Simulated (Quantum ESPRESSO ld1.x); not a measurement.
Problem. These are the eigenvalues of the occupied orbitals of an atom or ion with whole-number occupations (eV). All-electron calculation, Dirac Kohn-Sham, revPBE, spin-unpolarised, spherical densities, point nucleus. Program: ld1.x of Quantum ESPRESSO 7.5.

1s1/2: -109830
2s1/2: -20351.6
2p1/2: -19604.9
2p3/2: -16170.1
3s1/2: -5106.99
3p1/2: -4769.15
3p3/2: -3982.37
3d3/2: -3445.56
3d5/2: -3284.21
4s1/2: -1291.52
4p1/2: -1140.60
4p3/2: -937.860
4d3/2: -696.915
4d5/2: -659.439
4f5/2: -343.422
4f7/2: -333.869
5s1/2: -292.250
5p1/2: -234.937
5p3/2: -188.626
5d3/2: -105.099
5d5/2: -98.3146
6s1/2: -57.2572
6p1/2: -40.9551
6p3/2: -33.2802
5f5/2: -15.4592
6d3/2: -14.8567

Which element is it, and in what charge state? The configuration may be excited. Open shells, if any, fill j = l - 1/2 first.

Solution. Z = 90, thorium, charge +2: Th2+ in [Hg] 5f1 6p5 6d2. The list shows which subshells hold electrons but not how many an open one holds; the 1s level, -4036.2 hartree, gives Z - s = 89.8 by -(Z - s)^2/2, which with screening and relativity narrows Z to a few neighbours, and the depths of the outer levels then fix element, charge and occupations together.

Time and hardware: the calculation behind this needed 0.97 s (wall time) on one thread of Intel Xeon at 2.6 GHz. The host was shared with other jobs, which can slow a run.
